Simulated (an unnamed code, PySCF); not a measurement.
Another site gives an ion 0.65 eV lower (`O=S(O)(O)=[OH+]`) at the level frozen-core CCSD(T)/cc-pVTZ // PBE0-D3(BJ)/def2-TZVP (unnamed code).

Delta-SCF ions had no search for a lower state. 

Cartesian coordinates (Å):
SMILES: [OH2+]S(=O)(O)=O
```xyz
8

O     -0.8281    -1.5413    -0.3576
S     -0.5464    -0.1785    -0.4710
O     -0.2025     0.5655    -1.6078
O     -1.3258     0.6021     0.5804
O      1.1243    -0.0798     0.4504
H     -1.3261     1.5680     0.4313
H      1.2967    -0.8434     1.0319
H      1.8724     0.0468    -0.1620
```
Charge +1, spin multiplicity 1.

Task: Predict the HOMO, vertical electron affinity (Delta-SCF) and adiabatic ionisation energy (no zero-point term) from ωB97X-D3(BJ)/def2-TZVP // PBE0-D3(BJ)/def2-TZVP (PySCF).

Result: 
The HOMO comes out as -18.76 eV and the vertical electron affinity (Delta-SCF) comes out as 4.82 eV. The adiabatic ionisation energy (no zero-point term) is 18.13 eV.
